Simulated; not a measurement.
Results of a calculation; reference values are marked as such.
Kinetic energies: the exact non-interacting value of the Kohn-Sham orbitals and orbital-free approximations, as 100 (|E| - |E exact|)/|E exact|, negative where the magnitude is too small. Species: Rh4+ [Kr] 4d5; Lu2+ [Xe] 4f14 6s1; Ra2+ [Rn]. Code: a radial shooting solver on a logarithmic mesh with Libxc functionals. Model: non-relativistic Kohn-Sham, PBE, spin-polarised, spherical densities, point nucleus. Every spin shell is full or empty, so the densities are truly spherical. Functionals are evaluated on that one density, not self-consistently.

functional          Rh4+     Lu2+     Ra2+
exact (hartree)  4681.93  13851.1  23092.8
Thomas-Fermi       -5.45    -4.86    -4.46
von Weizsacker    -56.89   -63.09   -65.72
TF + vW           +37.65   +32.04   +29.82
TF + vW/9          -0.67    -0.76    -0.65
LC94               +0.08    -0.04    +0.04
revAPBEK           +0.33    +0.13    +0.19
Thakkar            -0.52    -0.80    -0.79
PG1               +15.79   +12.96   +11.97
Ernzerhof          -0.36    -0.54    -0.45

Run times: 3 timed runs behind this needed 0.27 to 0.45 s of wall time each, on one thread (processor not recorded).
